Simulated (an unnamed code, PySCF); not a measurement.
C3H8AlF2N (SMILES CC[N](C)[Al]([F])[F]), singlet, geometry from GFN2-xTB (such geometries of metal compounds can be far from the true shape). Base run: CASSCF(6,5)/STO-3G run with PySCF.

Here is a job for PySCF.
```python
from pyscf import gto, scf, mcscf
import numpy

mol = gto.Mole()
mol.atom = '''
    Al    0.836773   -0.462231    0.593136
    F     2.104430    0.581305    0.690376
    F     1.060174   -2.020597    1.069960
    N    -0.751415    0.094258    0.012245
    C    -1.897659   -0.790353   -0.104273
    C    -0.940698    1.439076   -0.502321
    C    -0.944761    1.504385   -2.028442
    H    -2.184004   -0.951375   -1.147229
    H    -2.757002   -0.375529    0.432948
    H    -1.643338   -1.754268    0.334572
    H    -1.880755    1.847149   -0.110353
    H    -0.116620    2.052711   -0.127015
    H    -1.794907    0.969144   -2.443133
    H    -0.995128    2.539175   -2.356476
    H    -0.029116    1.057182   -2.412616
'''
mol.basis = 'sto-3g'
mol.charge = 0
mol.spin = 0
mol.verbose = 4
mol.build()

mf = scf.RHF(mol)
mf.kernel()
mc = mcscf.CASSCF(mf, 5, 6)
mc.fix_spin_(ss=0.0)
mc.kernel()
occ = numpy.linalg.eigvalsh(mc.fcisolver.make_rdm1(mc.ci, mc.ncas, mc.nelecas))[::-1]
ss = mc.fcisolver.spin_square(mc.ci, mc.ncas, mc.nelecas)[0]
print('natural occupations', occ.round(4), ' <S^2>', round(ss, 4))
```

Programs used: unnamed code, PySCF; a row that names a program was run with it.

Variants of this job, named by their change:

```tsv
change	ΔE vs base (kcal/mol)	natural occupations	<S^2> of the state	outcome
base	0.000	2.00 1.99 1.98 0.02 0.01	0.00	converged
active space = 8 electrons, 9 orbitals	-	-	-	not converged
orbitals = fixed (CASCI); correction = SC-NEVPT2	?	?	0.00	converged
fix_spin_ = off	0.000	2.00 1.99 1.98 0.02 0.01	0.00	converged
correction = SC-NEVPT2	-146.9	2.00 1.99 1.98 0.02 0.01	0.00	converged
active space = 2 electrons, 2 orbitals	?	?	0.00	converged
code = unnamed	-3.46	-	-	converged
active space = 2 electrons, 4 orbitals	?	?	0.00	converged
solver = newton	0.187	2.00 1.99 1.98 0.02 0.01	0.00	converged
conv_tol = 1e-5	0.002	2.00 1.99 1.98 0.02 0.01	0.00	converged
code = unnamed; correction = SC-NEVPT2, all electrons	-150.0	-	-	converged
```

Problem. Complete the blanks.

Solution. 
- orbitals = fixed (CASCI); correction = SC-NEVPT2, ΔE vs base (kcal/mol): -147.9
- orbitals = fixed (CASCI); correction = SC-NEVPT2, natural occupations: 2.00 2.00 2.00 0.01 0.00
- active space = 2 electrons, 2 orbitals, ΔE vs base (kcal/mol): 12.75
- active space = 2 electrons, 2 orbitals, natural occupations: 1.99 0.01
- active space = 2 electrons, 4 orbitals, ΔE vs base (kcal/mol): 11.83
- active space = 2 electrons, 4 orbitals, natural occupations: 1.99 0.01 0.00 0.00

Active orbitals are taken around the Fermi level unless the row says otherwise; CASSCF can end in different local minima, and two programs can end on different orbitals. State-averaged rows give the lowest state.
